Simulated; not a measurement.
Results of a calculation; reference values are marked as such.
Q: Species: Sg+. Configuration: [Rn] 5f13 6d3 7s2 7p1 (not the ground configuration). Level of theory: scalar-relativistic Kohn-Sham, r2SCAN, spin-polarised, spherical densities, finite nucleus; open shells are filled with parallel spins first (spin-orbit coupling, left out, can overturn this in heavy ions); meta-GGA in the generalised Kohn-Sham scheme; Fermi nuclear charge, rms radius 5.97 fm (estimated from 0.836 A^(1/3) + 0.57 fm) (a radial shooting solver on a logarithmic mesh with Libxc functionals). Some entries of the table are withheld. Estimate them.

| orbital | occ. | eigenvalue (hartree) | <r^2> (bohr^2) | r(max) (bohr) |
|---|---|---|---|---|
| 1s up | 1 | -6096.368 | 0.0001702 | 0.006074 |
| 1s down | 1 | -6096.368 | 0.0001702 | 0.006074 |
| 2s up | 1 | -1210.574 | 0.002492 | 0.03812 |
| 2s down | 1 | -1210.569 | 0.002492 | 0.03812 |
| 2p up | 3 | -943.6074 | 0.002455 | 0.03432 |
| 2p down | 3 | -943.6029 | 0.002455 | 0.03432 |
| 3s up | 1 | -320.3858 | 0.01607 | 0.1093 |
| 3s down | 1 | -320.3744 | 0.01607 | 0.1093 |
| 3p up | 3 | -248.3281 | 0.01853 | 0.1160 |
| 3p down | 3 | -248.3153 | 0.01853 | 0.1160 |
| 3d up | 5 | -199.1595 | 0.01570 | 0.09582 |
| 3d down | 5 | -199.1475 | 0.01570 | 0.09582 |
| 4s up | 1 | -89.29422 | 0.07219 | 0.2424 |
| 4s down | 1 | -89.28625 | 0.07220 | 0.2424 |
| 4p up | 3 | -65.86110 | 0.08850 | 0.2664 |
| 4p down | 3 | -65.85636 | 0.08850 | 0.2664 |
| 4d up | 5 | -47.03581 | 0.09557 | 0.2690 |
| 4d down | 5 | -47.02908 | 0.09556 | 0.2690 |
| 4f up | 7 | -28.79040 | 0.08821 | 0.2286 |
| 4f down | 7 | -28.77830 | 0.08820 | 0.2286 |
| 5s up | 1 | -22.27894 | 0.2877 | 0.4887 |
| 5s down | 1 | -22.24219 | 0.2876 | 0.4885 |
| 5p up | 3 | -14.67186 | 0.3768 | 0.5519 |
| 5p down | 3 | -14.62842 | 0.3767 | 0.5518 |
| 5d up | 5 | -7.99485 | 0.4937 | 0.6097 |
| 5d down | 5 | -7.94903 | 0.4934 | 0.6096 |
| 6s up | 1 | -4.05428 | 1.289 | 0.9960 |
| 6s down | 1 | -3.99526 | 1.274 | 0.9942 |
| 6p up | 3 | -2.13737 | 2.021 | 1.206 |
| 6p down | 3 | -2.04930 | 1.985 | 1.199 |
| 5f up | 7 | -1.83156 | 0.8427 | 0.6982 |
| 5f down | 6 | -1.77868 | 0.8331 | 0.6979 |
| 7s up | 1 | -0.65613 | (1) | 2.343 |
| 6d up | 3 | (2) | 4.494 | 1.618 |
| 7s down | 1 | -0.56679 | (3) | 2.394 |
| 6d down | 0 | (4) | 4.630 | 1.608 |
| 7p up | 1 | -0.32084 | (5) | 3.170 |
| 7p down | 0 | -0.25021 | (6) | 3.137 |

A: 
(1) 7s up <r^2> (bohr^2): 7.788
(2) 6d up eigenvalue (hartree): -0.62659
(3) 7s down <r^2> (bohr^2): 8.231
(4) 6d down eigenvalue (hartree): -0.51810
(5) 7p up <r^2> (bohr^2): 14.60
(6) 7p down <r^2> (bohr^2): 14.08

Timing: the calculation behind this took 0.48 s of wall time on one thread (processor not recorded).
